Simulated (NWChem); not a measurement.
# CH₈BN; SMILES of its parts BC.N

```xyz
11

B      0.6974    -0.0882     0.0000
H      1.3778     0.0267    -1.0181
H      1.3780     0.0269     1.0180
C     -0.2882    -1.3625     0.0002
H      0.3084    -2.2896     0.0013
H     -0.9412    -1.4216    -0.8909
H     -0.9424    -1.4204     0.8906
N     -0.2402     1.2652    -0.0001
H     -0.8430     1.2949    -0.8241
H      0.3355     2.1074    -0.0008
H     -0.8421     1.2956     0.8245
```
Atoms are numbered in this order, from 1.

All runs use the structure optimised with PBE0/def2-SVP.

Q: Give the principal values of the shielding tensors (ppm) of B1, C4, N8 from PBE0/pcSseg-1, GIAO (NWChem), with their diamagnetic and paramagnetic parts as GIAO splits them.

A: 
```json
[
 {"atom": "B1", "σ11": "102.0", "σ22": "118.7", "σ33": "134.4", "isotropic": "118.4", "diamagnetic": "189.0", "paramagnetic": "-70.7"},
 {"atom": "C4", "σ11": "173.4", "σ22": "181.9", "σ33": "184.4", "isotropic": "179.9", "diamagnetic": "250.0", "paramagnetic": "-70.1"},
 {"atom": "N8", "σ11": "211.6", "σ22": "211.7", "σ33": "221.7", "isotropic": "215.0", "diamagnetic": "315.5", "paramagnetic": "-100.5"}
]
```
